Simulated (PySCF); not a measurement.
bifluoride (F2H), SMILES F.[F-] (of its parts, which are bonded in the computed structure), charge -1, multiplicity 1. Atoms are numbered in the order given.

```xyz
3

F      0.0000     0.0000    -1.1602
H      0.0000     0.0000     0.0000
F      0.0000     0.0000     1.1602
```
Charge -1, spin multiplicity 1.

Coordinates come from a PBE-D3(BJ)/def2-TZVPD optimisation.

Calculation: B3LYP/def2-TZVPD in PySCF.

Gas-phase values at a fixed geometry.

```json
{
 "total_energy": "-200.46626 hartree",
 "point_group": "D∞h",
 "highest_occupied_level": "-2.74 eV",
 "lowest_empty_level": "5.66 eV",
 "orbital_gap": "8.40 eV",
 "dipole_moment_about_the_centre_of_nuclear_charge": "0.00 D",
 "mean_static_polarisability": "16.6 bohr³ (2.46 Å³)",
 "polarisability_principal_values": "14.4, 14.4, 21.0 bohr³"
}
```
